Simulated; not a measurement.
Which is lower?

The two ends of one reaction step of CH6F2Si2, closed shell (PBE0-D4/def2-TZVP).

A:

| atom | x (Å) | y (Å) | z (Å) |
| --- | --- | --- | --- |
| Si1 | 0.3941 | -1.6275 | -0.8803 |
| Si2 | 1.0125 | 0.4185 | -0.2525 |
| C3 | -0.6842 | -0.4869 | 0.0815 |
| H4 | -1.0463 | 2.2523 | 1.4355 |
| F5 | -0.0729 | -2.0158 | -2.3456 |
| F6 | 0.8613 | -2.9670 | -0.1707 |
| H7 | -0.7949 | 2.9309 | 1.6201 |
| H8 | 1.8420 | 0.6755 | 0.9485 |
| H9 | 0.9387 | 1.5921 | -1.1545 |
| H10 | -1.5556 | -0.0509 | -0.4072 |
| H11 | -0.8947 | -0.7210 | 1.1252 |

B:

Si1  (-0.091, -0.544, -0.553)
Si2  (1.275, 1.342, -0.284)
C3  (-1.266, -0.906, 0.826)
H4  (-1.957, -0.072, 0.973)
F5  (-0.926, -0.375, -1.904)
F6  (0.847, -1.820, -0.770)
H7  (0.424, 2.554, -0.146)
H8  (2.091, 1.190, 0.951)
H9  (2.178, 1.505, -1.453)
H10  (-1.850, -1.802, 0.599)
H11  (-0.726, -1.073, 1.760)
(Å)

Program: an electronic-structure code. Basis: def2-TZVPP. Cores are frozen in the correlated methods. B3LYP uses VWN-RPA correlation.

(1) Which structure is lower at CCSD(T), and by how much? (Judge from chemistry; the value comes from the calculation.)

The T1 diagnostic stays at or below 0.013.

Results:

(1) Computed: B, by 2.292 eV (electronic energy, against the other). By their contacts, A is a complex of CH₄F₂Si₂ ([F][Si]1([F])[CH2][SiH2]1) + H₂ and B is CH₆F₂Si₂ ([CH3][Si]([F])([F])[SiH3]).

All methods give the same order:

```csv
method,E(B) − E(A) (eV)
SPW92,-2.240
PBE-D4,-2.150
BLYP-D4,-2.204
r2SCAN-D4,-2.229
B97M-V,-2.215
PBE0-D4,-2.280
B3LYP-D4,-2.313
r2SCAN0-D4,-2.315
BHLYP-D4,-2.465
CAM-B3LYP-D4,-2.396
wB97X-V,-2.341
wB97M-V,-2.264
B2PLYP,-2.304
PBE-QIDH,-2.328
RPA on PBE,-2.249
HF,-2.605
MP2,-2.239
CCSD,-2.360
CCSD(T),-2.292
```

Labels in which every atom is bracketed show which atoms are joined, not bond orders.

For scale, one of the runs: CCSD(T)/def2-TZVPP, 261 basis functions, launched by `dft run in.yaml --threads 8 --pin off --events-out ev --progress --plain --max-ram 19148MiB`. The run took 26 s on 8 CPU threads of an AMD EPYC 9R45 (shared host), with 6.2 GiB of host memory at its peak.
